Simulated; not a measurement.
The nuclear charge of the bismuth ion Bi2+ is varied continuously with 81 electrons held in [Hg] 6p1. Calculated with a radial shooting solver on a logarithmic mesh with Libxc functionals: scalar-relativistic Kohn-Sham, PBE, spin-polarised, spherical densities, point nucleus; open shells are filled with parallel spins first (spin-orbit coupling, left out, can overturn this in heavy ions). By the Hellmann-Feynman theorem dE/dZ = E(electron-nucleus)/Z, the electronic potential at the nucleus. The scalar-relativistic energy here is not variational (the density holds large components alone), so the two differ by a part that grows with Z.

| Z | E (hartree) | E(electron-nucleus)/Z (hartree) | HOMO | e(HOMO) (eV) | <r> HOMO (bohr) |
|---|---|---|---|---|---|
| 82.5 | -21204.2278 | -641.770 | 6p | -14.698 | 2.786 |
| 82.75 | -21366.6839 | -644.840 | 6p | -17.098 | 2.696 |
| 83 | -21529.9281 | -647.915 | 6p | -19.591 | 2.616 |
| 83.25 | -21693.9623 | -650.998 | 6p | -22.172 | 2.544 |
| 83.5 | -21858.7883 | -654.086 | 6p | -24.840 | 2.478 |
| 83.75 | -22024.4081 | -657.182 | 6p | -27.591 | 2.417 |
| 84 | -22190.8235 | -660.285 | 6p | -30.423 | 2.361 |

The central difference of E at Z = 83 is -654.557 hartree, to compare with the third column; the second derivative is -12.6 hartree.

Time and hardware: 7 timed runs behind this took 0.43 to 0.52 s of wall time each (median 0.47 s), on one thread (processor not recorded).
